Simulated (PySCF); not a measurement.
Several molecules and their computed UV-vis stick spectra, shuffled. Computed, not measured: PySCF 2.14.0, density-fitted response routines, TDDFT PBE0/def2-SVPD, vertical, gas phase, core orbitals frozen in the response, def2 core potentials past Kr. Geometries: PBE0-D3(BJ)/def2-SVP; one conformer of each isolated species. Triplets are in the Tamm–Dancoff approximation. Atoms past krypton carry core potentials; spin–orbit coupling is left out.

A. `CC(C)(C)[C]#[W]([NH2])([NH2])[NH2]`
B. `C[Te](C)->[Fe](<-[C-]#[O+])(<-[C-]#[O+])(<-[C-]#[O+])<-[C-]#[O+]`
C. `O=COC1=C[SiH2]C=C1`

Lowest singlet levels (six at most, fewer where fewer were computed) with oscillator strengths:

1. 4.50 eV (f 0.000); 4.74 eV (f 0.004 summed over 2 states); 4.80 eV (f 0.008 summed over 2 states); 5.12 eV (f 0.000); 5.23 eV (f 0.060); 5.27 eV (f 0.024 summed over 2 states); T1 3.71 eV
2. 4.36 eV (f 0.024); 5.24 eV (f 0.002); 5.60 eV (f 0.047); 5.88 eV (f 0.001); 6.14 eV (f 0.286); 6.22 eV (f 0.003); T1 2.72 eV
3. 3.22 eV (f 0.001); 3.26 eV (f 0.001); 3.62 eV (f 0.001); 3.75 eV (f 0.014); 4.01 eV (f 0.000); 4.05 eV (f 0.000); T1 2.67 eV

Question: Match each spectrum to its molecule.

Answer: 1 = A, 2 = C, 3 = B.
- A: S1 at 4.50 eV, HOMO-1/HOMO→LUMO+2 (≥42%), HOMO-1/HOMO→LUMO+3 (≥34%); for S1 the Löwdin share of tungsten is 38% in HOMO and 45% in LUMO+2; HOMO -6.17 and LUMO -0.14 eV; point group C3, 2 of its 9 listed states under f = 0.0005.
- B: S1 at 3.22 eV, HOMO→LUMO+1 (86%); for S1 the Löwdin share of iron is 52% in HOMO and 27% in LUMO+1; HOMO -6.52 and LUMO -1.40 eV.
- C: S1 at 4.36 eV, HOMO→LUMO (98%); Löwdin shares by element: HOMO carbon 82% or more (atoms not listed hold the other 18%); LUMO carbon 64% or more (atoms not listed hold the other 36%); HOMO -6.99 and LUMO -1.80 eV; point group Cs.
A and C have S1 within 0.15 eV of each other; their strongest listed levels stand at 5.23 eV (f 0.060) and 6.14 eV (f 0.286).

A slash joins orbitals within 0.01 eV of each other, whose weights are summed (≥ marks a lower bound).

Timing: 3 timed runs behind this (TDDFT PBE0/def2-SVPD; inputs of 14 to 24 atoms) took 4.1 to 6.2 min of wall time each, on one thread of Arm Neoverse V2 or Intel Xeon at 2.5 GHz. The hosts were shared with other jobs, which can slow a run.
